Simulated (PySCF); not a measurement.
## How methods differ on the ionisation energy of Cf⁸⁷⁺

Cf⁸⁷⁺ [Ne] 3s1 (2S) → Cf⁸⁸⁺ [Ne] (1S), as a difference of total energies. Computed with PySCF 2.14 in an even-tempered Gaussian basis (16 s from 34 bohr⁻², ratio 2.5; 10 p from 44 bohr⁻², ratio 2.5; 4 d from 160 bohr⁻², ratio 2.7; 4 f from 240 bohr⁻², ratio 2.7), with no relativity, point nucleus. Correlated levels: outer shells: 1s2 frozen; virtual orbitals above 40 to 60 times the deepest correlated orbital energy dropped. The calculations carry no spin-orbit coupling.

```tsv
method	ionisation energy (eV)
UHF	12272.7
MP2 (outer shells)	12273.4
SCS-MP2 (outer shells)	12273.3
CCSD (outer shells)	12273.4
CCSD(T) (outer shells)	12273.4
```

The gap to the reference is mostly relativistic.

For comparison: 14280 ± 250 eV (theoretical estimate listed by NIST; NIST Atomic Spectra Database, ionization energies).
